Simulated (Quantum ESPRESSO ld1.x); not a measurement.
The numbers below are computed, except where a source is named.
Pa3+, configuration [Xe] 4f14 5d10 5f2.5 6s1.5 6p6 (fractional occupations, a model configuration). Code: ld1.x of Quantum ESPRESSO 7.5. Model: scalar-relativistic Kohn-Sham, LDA (Slater exchange, Perdew-Zunger correlation), spin-polarised, spherical densities, point nucleus; open shells are filled with parallel spins first.

Normalised radial functions P(r) = r R(r), r in bohr:

r	6s up	6p up
0.001151	0.0702	0.0026
0.001548	0.0836	0.0042
0.002065	0.0975	0.0066
0.002776	0.1114	0.0105
0.003732	0.1229	0.0167
0.005017	0.1285	0.0261
0.006692	0.1238	0.0398
0.008997	0.1025	0.0598
0.0121	0.0587	0.0866
0.01626	-0.0096	0.1185
0.02187	-0.0944	0.1491
0.02916	-0.1683	0.1637
0.03921	-0.1911	0.1408
0.05271	-0.1134	0.0582
0.07087	0.0658	-0.0786
0.09453	0.2401	-0.2020
0.1271	0.2363	-0.2026
0.1709	-0.0392	-0.0049
0.2297	-0.3482	0.2587
0.3064	-0.2721	0.2843
0.4119	0.2281	-0.0561
0.5539	0.5545	-0.4352
0.7446	0.1708	-0.3518
0.9932	-0.5818	0.2028
1.335	-0.9898	0.7587
1.795	-0.7863	0.8642
2.414	-0.3613	0.5734
3.219	-0.0977	0.2380
4.328	-0.0128	0.0542
5.819	-0.0007	0.0059

6s up: eigenvalue -68.945 eV, 5 radial nodes at r = 0.0157, 0.0643, 0.165, 0.365, 0.797 bohr, <r> = 1.50 bohr, 90 % of the charge inside 2.12 bohr. 6p up: eigenvalue -45.120 eV, 4 radial nodes at r = 0.0604, 0.172, 0.397, 0.906 bohr, <r> = 1.82 bohr, 90 % of the charge inside 2.60 bohr.

Cost: the calculation behind this took 0.96 s on one thread of Intel Xeon at 2.6 GHz. The host was shared with other jobs, which can slow a run.
